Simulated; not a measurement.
Reactions of C$_{2}$H$_{7}$BOSi (`BOC(=C)[SiH3]`).

Gas-phase electronic energies from the program, PBE0-D4/def2-TZVP geometries. CCSD(T)/CBS adds triple-zeta CCSD(T) − MP2 to the extrapolated MP2 energy (def2 sets, frozen cores). This one scheme is used for every species, atoms too. DFT in def2-TZVPP. No spin–orbit coupling; open shells (•) take unrestricted orbitals. Spin–orbit coupling would lower the free atoms: a little for B, C, O, Si. def2 core potentials past Kr. Bonds to In, Sc are less sure, by a few kJ/mol each and by 10 to 20 or more in all where they break to atoms, as the def2 sets lack core-valence functions. Scalar relativity is left out up to krypton. One conformer a species, not always the lowest.

```tsv
reaction	r2SCAN-D4 (kcal/mol)	PBE-D4 (kcal/mol)	CCSD/CBS(def2) (kcal/mol)	CCSD(T)/CBS(def2) (kcal/mol)
`BOC(=C)[SiH3]` + `[OH][Sc]([Cl])[Cl]` → `[SiH3][O][Sc]([Cl])[Cl]` + `BOC=C`	-27.3	-24.2	-29.4	-28.3
`BOC(=C)[SiH3]` → B• + 2 C• + 7 H• + O• + Si•	1083.0	1095.9	1062.0	1077.0
`BOC(=C)[SiH3]` + H₂ → `BOC=C` + SiH₄	-6.6	-6.0	-8.3	-6.8
`BOC(=C)[SiH3]` + `[OH][In]([F])[SH]` → `[F][In]([SH])[O][SiH3]` + `BOC=C`	-24.7	-21.0	-27.1	-25.9
`BOC(=C)[SiH3]` + `N=C([SiH3])S` → `N=C([SiH3])S[SiH3]` + `BOC=C`	-14.1	-14.0	-13.9	-13.8
`BOC(=C)[SiH3]` + `OB[SiH3]` → `BOB[SiH3]` + `C=C(O)[SiH3]`	8.7	9.7	7.8	8.4
`BOC(=C)[SiH3]` → `B/C=C/O[SiH3]`	-0.8	1.1	0.2	0.8
`BOC(=C)[SiH3]` + `BS` → `BSC(=C)[SiH3]` + `BO`	-9.2	-9.8	-9.7	-10.4
`BOC(=C)[SiH3]` → `CC1B[SiH2]O1`	11.8	11.7	11.7	12.4
`BOC(=C)[SiH3]` → `C=C(O)B[SiH3]`	25.9	23.5	28.6	28.1
```

Largest T1 diagnostic: 0.016, for `[OH][In]([F])[SH]`.

Wall times of runs on species here (2 to 12 atoms): PBE-D4/def2-TZVPP single point (19 runs), 0.1 to 4.4 s each on 2 to 4 threads; CCSD(T)/def2-TZVPP single point (19 runs), 0.1 s to 7.3 min each on 2 to 4 threads, plus one NVIDIA H100 GPU for one of the runs. They ran on various AMD EPYC and Arm Neoverse processors (where recorded). Some hosts and some GPUs were shared, so the times are rough. The program was a development build.
